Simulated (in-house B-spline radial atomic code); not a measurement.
Successive ionisation energies of seaborgium; each step leads to the configuration of the next row (after the last: [Ar] 3d10 4s2 4p4). NIST's values go from ground level to ground level; the uncertainty of those that are theory runs from under 0.1 % in few-electron ions to several per cent in heavy many-electron ones. Computed with a B-spline radial code for spherical atoms: non-relativistic Hartree-Fock, average of the configuration, point nuclei.

For ions that NIST doesn't list, the configuration is carried over from the isoelectronic series.

This level leaves out relativity, spin-orbit splitting included, which matters for heavy ions.

| ion | configuration | ionisation energy (eV) | tabulated value (eV) | computed minus tabulated (eV) | highest orbital | largest mean radius (bohr) |
| --- | --- | --- | --- | --- | --- | --- |
| Sg54+ | [Kr] 4d10 4f6 | 3192.0 | - | - | 4f | 0.28842 |
| Sg55+ | [Kr] 4d10 4f5 | 3283.9 | - | - | 4f | 0.28729 |
| Sg56+ | [Kr] 4d10 4f4 | 3376.7 | - | - | 4f | 0.28615 |
| Sg57+ | [Kr] 4d10 4f3 | 3470.6 | - | - | 4f | 0.28502 |
| Sg58+ | [Kr] 4d10 4f2 | 3565.4 | - | - | 4f | 0.28389 |
| Sg59+ | [Kr] 4d10 4f1 | 3661.1 | - | - | 4f | 0.28277 |
| Sg60+ | [Kr] 4d10 | ? | ? | ? | ? | ? |
| Sg61+ | [Kr] 4d9 | ? | ? | ? | ? | ? |
| Sg62+ | [Kr] 4d8 | ? | ? | ? | ? | ? |
| Sg63+ | [Kr] 4d7 | 4368.8 | 4360 | 9 | 4d | 0.27892 |
| Sg64+ | [Kr] 4d6 | 4457.2 | 4450 | 7 | 4d | 0.27802 |
| Sg65+ | [Kr] 4d5 | 4546.1 | 4540 | 6 | 4d | 0.27712 |
| Sg66+ | [Kr] 4d4 | 4635.6 | 4750 | -114 | 4d | 0.27623 |
| Sg67+ | [Kr] 4d3 | 4725.7 | 4840 | -114 | 4d | 0.27535 |
| Sg68+ | [Kr] 4d2 | 4816.4 | 4940 | -124 | 4d | 0.27446 |
| Sg69+ | [Kr] 4d1 | 4907.7 | 5030 | -122 | 4d | 0.27359 |
| Sg70+ | [Ar] 3d10 4s2 4p6 | 5252.2 | 5410 | -158 | 4p | 0.27272 |
| Sg71+ | [Ar] 3d10 4s2 4p5 | 5338.5 | 5490 | -151 | 4p | 0.27198 |

Problem. Fill in the row of Sg60+.

Solution. ionisation energy (eV): 4107.3; tabulated value (eV): 4095; computed minus tabulated (eV): 12; highest orbital: 4d; largest mean radius (bohr): 0.28165.

Problem. Fill in the row of Sg61+.

Solution. ionisation energy (eV): 4193.9; tabulated value (eV): 4178; computed minus tabulated (eV): 16; highest orbital: 4d; largest mean radius (bohr): 0.28073.

Problem. Fill in the row of Sg62+.

Solution. ionisation energy (eV): 4281.1; tabulated value (eV): 4267; computed minus tabulated (eV): 14; highest orbital: 4d; largest mean radius (bohr): 0.27982.

Timing: 19 timed runs behind this took 0.04 to 0.09 s of wall time each (median 0.07 s), on one thread (processor not recorded).
